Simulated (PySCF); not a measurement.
Br₂FGeH₂N. Atoms are numbered in the order given.

```xyz
7

N      2.1810    -0.3743     0.5417
Ge     0.3698    -0.1902     0.4418
F     -0.2814    -0.6259     2.0021
Br    -0.1184     2.0166     0.0206
Br    -0.7306    -1.5739    -1.0559
H      2.4885    -1.3509     0.4506
H      2.6617     0.1944    -0.1660
```

The structure is a stationary point at PBE-D3(BJ)/def2-SVP. Other conformers were not sampled.

Method: PBE/def2-TZVP in PySCF.

ESP charges are fitted to the potential on shells at 1.4 to 2.0 van der Waals radii. Atomic charges (e):

```
atom  Mulliken    IAO  meta-Löwdin  ESP fit  Löwdin
----  --------  -----  -----------  -------  ------
N1       -0.53  -0.76        -0.65    -0.63   -0.31
Ge2       0.84   1.09         1.04     0.20   -0.17
F3       -0.31  -0.48        -0.46    -0.14   -0.11
Br4      -0.24  -0.20        -0.21    -0.02    0.14
Br5      -0.25  -0.21        -0.23    -0.07    0.11
H6        0.25   0.28         0.25     0.35    0.17
H7        0.25   0.28         0.25     0.31    0.17
```
